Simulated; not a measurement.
Input:

Input:
```yaml
crystal:
  periodic: [false, false, false]
  atoms:
    - {symbol: Hg, position_ang: [0.00000000, 0.00000000, 0.00000000]}
    - {symbol: I, position_ang: [0.00000000, 0.00000000, 3.03933217]}
    - {symbol: I, position_ang: [-0.00000000, -0.00000000, -3.03933217]}
basis:
  gaussian:
    orbitals: def2-TZVPD
hamiltonian:
  xc: {name: wB97M-V}
total_charge: -1
magnetization: {spin_polarized: true, initial_magnetization: 1}
output: {forces: true}
```

Q: Which total energy does the run end on?

A: -748.94702 Eh (wB97M-V/def2-TZVPD). The basis has 164 functions.
